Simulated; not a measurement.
Results of a calculation; reference values are marked as such.
All-electron atom: the manganese ion Mn+ in [Ar] 3d5 4s1. Code: a radial shooting solver on a logarithmic mesh with Libxc functionals. Model: Dirac Kohn-Sham, LDA (Slater exchange, Perdew-Wang correlation), spin-unpolarised, spherical densities, point nucleus; open shells are shared between the two j in proportion to 2j + 1.

Radial electron density D(r) = 4 pi r^2 rho(r):

```
   r/bohr * D(r) (the largest magnitude, 32.5, reaches the edge; | marks zero)
 0.004584 |   *
 0.006017 |     *
 0.007961 |         *
  0.01045 |              *
  0.01372 |                     *
  0.01815 |                              *
  0.02382 |                                       *
  0.03127 |                                              *
  0.04137 |                                                  *
   0.0543 |                                                *
  0.07185 |                                          *
  0.09431 |                                      *
   0.1238 |                                           *
   0.1638 |                                                    *
    0.215 |                                                      *
   0.2822 |                                         *
   0.3734 |                        *
   0.4901 |                   *
   0.6433 |                       *
   0.8511 |                       *
    1.117 |              *
    1.466 |      *
     1.94 |  *
    2.547 |*
    3.343 |*
    4.423 *
    5.805 *
     7.62 *
```

D(r) has 3 maxima, at r = 0.0424, 0.195, 0.731 bohr, and minima at 0.0936, 0.471 bohr, inside which lie 2.13, 10.64 electrons.

Run time: the run behind this took 0.1 s on one thread (processor not recorded).
